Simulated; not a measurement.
Results of a calculation; reference values are marked as such.
All-electron atom: Rg39+ in [Xe] 4f14 5d(3/2: 4, 5/2: 0) (not the ground configuration).

Code: a radial shooting solver on a logarithmic mesh with Libxc functionals. Model: Dirac Kohn-Sham, relativistic LDA (MacDonald-Vosko exchange, VWN5 correlation), spin-unpolarised, spherical densities, finite nucleus; Fermi nuclear charge, rms radius 6.05 fm (estimated from 0.836 A^(1/3) + 0.57 fm).

Energy parts (eV):
total: -1232411.36
kinetic: 1737176.91
electron-nucleus: -3297212.66
Hartree: 340294.26
exchange-correlation: -12669.87

Orbitals (lengths in bohr, moments of r in powers of bohr; <r^-3> diverges for s and p1/2; r(max) is where P^2 peaks; r(90%) holds 90 % of the orbital's charge):
| orbital | occ. | eigenvalue (eV) | r(max) | <r^-3> | <r^2> | r(90%) |
|---|---|---|---|---|---|---|
| 1s1/2 | 2 | -186352.5 | 0.005459 | - | 0.0001474 | 0.0192 |
| 2s1/2 | 2 | -38758.42 | 0.03549 | - | 0.002095 | 0.0666 |
| 2p1/2 | 2 | -37787.11 | 0.02333 | - | 0.001356 | 0.0562 |
| 2p3/2 | 4 | -27692.63 | 0.03509 | 70630 | 0.002501 | 0.0738 |
| 3s1/2 | 2 | -11320.24 | 0.1019 | - | 0.01378 | 0.162 |
| 3p1/2 | 2 | -10848.86 | 0.09272 | - | 0.01203 | 0.154 |
| 3p3/2 | 4 | -8402.825 | 0.1155 | 19190 | 0.01794 | 0.186 |
| 3d3/2 | 4 | -7668.716 | 0.08721 | 3488 | 0.01311 | 0.165 |
| 3d5/2 | 6 | -7241.386 | 0.09282 | 2346 | 0.01461 | 0.173 |
| 4s1/2 | 2 | -4107.804 | 0.2247 | - | 0.06125 | 0.333 |
| 4p1/2 | 2 | -3877.994 | 0.2188 | - | 0.05931 | 0.331 |
| 4p3/2 | 4 | -3170.214 | 0.2600 | 5727 | 0.08243 | 0.388 |
| 4d3/2 | 4 | -2813.169 | 0.2453 | 1023 | 0.07766 | 0.383 |
| 4d5/2 | 6 | -2695.274 | 0.2559 | 664.8 | 0.08409 | 0.398 |
| 4f5/2 | 6 | -2227.663 | 0.2079 | 183.2 | 0.07078 | 0.376 |
| 4f7/2 | 8 | -2192.218 | 0.2123 | 166.4 | 0.07352 | 0.383 |
| 5s1/2 | 2 | -1911.163 | 0.4387 | - | 0.2186 | 0.618 |
| 5p1/2 | 2 | -1805.132 | 0.4410 | - | 0.2232 | 0.627 |
| 5p3/2 | 4 | -1570.361 | 0.5084 | 1975 | 0.2904 | 0.713 |
| 5d3/2 | 4 | -1409.337 | 0.5154 | 342.4 | 0.3043 | 0.735 |
| 5d5/2 | 0 | -1370.203 | 0.5324 | 224.2 | 0.3226 | 0.756 |

The highest occupied level is 5d3/2 at -1409.3 eV. The electron density at the nucleus is 3.125e+07 e/bohr^3. The density falls to 0.001 e/bohr^3 at r = 1.23 bohr. Summed over all electrons, <r^2> = 5.942 bohr^2, which gives a Langevin (diamagnetic) susceptibility term of -4.71 x 10^-6 cm^3/mol.

Time and hardware: the run behind this took 0.13 s of wall time on one thread (processor not recorded).
